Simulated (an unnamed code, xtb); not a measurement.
# Relative energy of two structures of CaHLi

Structure a is a triplet given by its coordinates and structure b is `[Li][CaH]`, a singlet. Both are isolated molecules in the gas phase, relaxed with B3LYP-D3(BJ)/6-311G**.

a (Å):

```
atom    x (Å)    y (Å)    z (Å)
  Ca  -0.1351   0.2225  -1.7246
  Li   0.8586   0.0942   1.2863
   H  -0.2457  -0.6469   0.1576
```

Close contacts (Å): Ca1–Li2 3.17, Ca1–H3 2.08, Li2–H3 1.74.

b (Å):

| atom | x (Å) | y (Å) | z (Å) |
| --- | --- | --- | --- |
| Ca | 0.0000 | 0.0000 | -0.4095 |
| Li | 0.0000 | 0.0000 | 2.8484 |
| H | 0.0000 | 0.0000 | -2.4388 |

Task: Estimate E(b) − E(a) at the level CCSD(T)/def2-QZVPP.

Result: Calculated at CCSD(T)/def2-QZVPP: E(b) − E(a) = −8.3 kcal/mol, so structure b lies lower.

How the difference moves with the method:

```
                level               geometry  E(b) − E(a) (kcal/mol)  departure from the last row (kcal/mol)  job, with rough time for the two
B3LYP-D3(BJ)/6-311G**  B3LYP-D3(BJ)/6-311G**                      −5.5                                    +2.8                optimisation, 98 s
        HF/def2-QZVPP  B3LYP-D3(BJ)/6-311G**                      +6.5                                   +14.7           part of the CCSD(T) run
       MP2/def2-QZVPP  B3LYP-D3(BJ)/6-311G**                      −4.4                                    +3.9           part of the CCSD(T) run
   CCSD(T)/def2-QZVPP  B3LYP-D3(BJ)/6-311G**                      −8.3                                                        single point, 77 s
```

HF/def2-QZVPP puts the two in the other order. The largest departure from CCSD(T)/def2-QZVPP is that of HF/def2-QZVPP, 14.7 kcal/mol. At CCSD(T)/def2-QZVPP a singlet with the links of a lies below this triplet. Levels run at GFN2-xTB geometries aren't shown.

With harmonic frequencies from B3LYP-D3(BJ)/6-311G** (ideal gas, rigid rotor, one conformer each, 298.15 K, 1 atm): on the last row, ΔE + ΔZPE = −9.0, ΔH = −8.5, ΔG = −8.4 kcal/mol.

Open shells are spin-unrestricted. The correlated steps freeze 5 core orbitals; the last core shell of Ca and Li is correlated, in a basis made for valence electrons. ΔG holds the spin degeneracy. Codes used: unnamed code; the last row on 1 thread of Intel(R) Xeon(R) Processor @ 2.50GHz (Skylake/Cascade Lake) on a shared host.

Timing: 10 timed runs behind this (inputs of 3 atoms), on one thread of Intel Xeon at 2.5 GHz (Skylake/Cascade Lake). The machines were shared, so the times are rough. The unnamed code was a development build.
